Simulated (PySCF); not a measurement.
Isomers of C6H6OP2, one GFN2-xTB conformer each. Single-point energies are computed at PBE0/pcSseg-1 (PySCF, gas phase, no added dispersion term), electronic only.

Problem. Rank them by PBE0/pcSseg-1 energy, lowest first (kJ/mol).
A. `[CH3:1][C:2](=[O:3])[c:4]1[cH:5][p:6][cH:7][cH:8][p:9]1` with C1–C2–C4–C5 -1°
B. `[CH2:1]=[CH:2]/[P:3]=[P:4]/[c:5]1[cH:6][cH:7][cH:8][o:9]1` with C1–C2–P3–P4 180°, P3–P4–C5–C6 0°
C. `[CH3:1][c:2]1[cH:3][p:4][cH:5][c:6]([CH:7]=[O:8])[p:9]1` with C5–C6–C7–O8 0°
D. `[CH3:1][c:2]1[cH:3][p:4][c:5]([CH:6]=[O:7])[p:8][cH:9]1` with P4–C5–C6–O7 1°

Solution. A (0.0), D (0.6), C (5.7), B (81.1).

As drawn, the lowest has a C=O bond, which the highest lacks; the highest has a C=C bond outside aromatic rings, which the lowest lacks. Neighbours about 10 kJ/mol apart or less (CC(=O)c1cpccp1 and Cc1cpc(C=O)pc1; Cc1cpc(C=O)pc1 and Cc1cpcc(C=O)p1) can change places with a better method, another conformer or zero-point energy. GFN2-xTB itself gives, in the same order: 14.4, 22.7, 32.6, 0.0. GFN2-xTB puts C=C/P=P/c1ccco1 lowest instead; measured from each level's own lowest isomer, the values differ by up to 81.1 kJ/mol (C=C/P=P/c1ccco1: 0.0 against 81.1).

Problem. Which frontier levels, dipoles and rotational constants go with these structures?

Solution. 
| SMILES | HOMO (eV, PBE0/pcSseg-1) | LUMO (eV) | dipole (D) | A, B, C (MHz) |
| --- | --- | --- | --- | --- |
| CC(=O)c1cpccp1 | -7.21 | -2.83 | 2.39 | 2096, 955.6, 659.1 |
| Cc1cpc(C=O)pc1 | -7.42 | -2.79 | 4.93 | 2351, 893.1, 649.9 |
| Cc1cpcc(C=O)p1 | -7.40 | -2.91 | 3.95 | 1833, 973.6, 638.5 |
| C=C/P=P/c1ccco1 | -6.18 | -2.83 | 1.17 | 4855, 558.4, 500.8 |

Run times: 4 timed runs behind this (PBE0/pcSseg-1 NMR shielding; inputs of 15 atoms) took 37 s to 2.2 min of wall time each, on one thread of Arm Neoverse V1 or Arm Neoverse V2 (where recorded). Some hosts were shared, so the times are rough.
